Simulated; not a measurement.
Computed with an electronic-structure code on PBE0-D4/def2-TZVP structures; ΔE is electronic, products minus reactants. CCSD(T)/CBS is the MP2 limit (def2-TZVPP, def2-QZVPP) plus CCSD(T) − MP2 in def2-TZVPP, frozen cores. This one scheme is used for every species. Functionals use def2-TZVPP. B3LYP here is the variant with VWN-RPA as its local correlation; programs differ in this. Each species was taken in one conformer, which may not be the lowest.

`C=C[SiH2]C=N` + `N[SiH](Cl)Cl` → `C=C[SiH2]N[SiH](Cl)Cl` + `C=N`  (ligand exchange at the Si–C bond)

```tsv
level	ΔE (kJ/mol)	difference from CCSD(T)/CBS
PBE-D4	-65.1	9.5
r2SCAN-D4	-71.1	3.5
PBE0-D4	-70.2	4.4
B3LYP-D4	-75.1	-0.5
ωB97X-V	-72.6	2.0
ωB97M-V	-73.9	0.7
B2PLYP	-68.7	5.9
PBE	-56.2	18.4
r2SCAN	-68.1	6.5
PBE0	-61.8	12.8
B3LYP	-61.1	13.5
HF/def2-TZVPP	-71.8	2.8
MP2/def2-TZVPP	-79.0	-4.4
SCS-MP2/def2-TZVPP	-77.0	-2.4
CCSD/def2-TZVPP	-74.9	-0.3
CCSD(T)/def2-TZVPP	-75.4	-0.8
HF/def2-QZVPP	-72.1	2.5
MP2/def2-QZVPP	-78.6	-4.0
SCS-MP2/def2-QZVPP	-76.5	-1.9
HF/CBS(def2)	-72.2	2.4
MP2/CBS(def2)	-78.2	-3.6
CCSD/CBS(def2)	-74.1	0.5
CCSD(T)/CBS	-74.6	0
```

Largest T1 diagnostic among the species: 0.012.

From PBE to PBE0 (25 % exact exchange), in def2-TZVPP and without D4, ΔE moves by −5.6 kJ/mol. The D4 term adds −13.9 kJ/mol with B3LYP and −8.4 kJ/mol with PBE0; it sums over pairs of atoms, weighted by their polarisabilities, and B3LYP, whose exchange is more repulsive, gets the larger term. In def2-TZVPP, CCSD(T) changes the Hartree–Fock value by −3.6 kJ/mol (the triples alone add −0.5 kJ/mol) and MP2 changes it by −7.2 kJ/mol.

CCSD(T)/CBS has its own doubt, a few kJ/mol and more with outer-core shells, so smaller differences from it don't rank the levels.

Wall times of runs on species here (5 to 14 atoms): PBE-D4/def2-TZVPP single point (4 runs), 1.2 to 6 s each on 2 to 4 threads, plus one NVIDIA H100 GPU for one of the runs; PBE0-D4/def2-TZVP vibrational analysis (2 runs), 11 to 90 s each on 2 threads. They ran on AMD EPYC 7R13 or Arm Neoverse V1 (where recorded). Some hosts and some GPUs were shared with other jobs. The program was a development build.
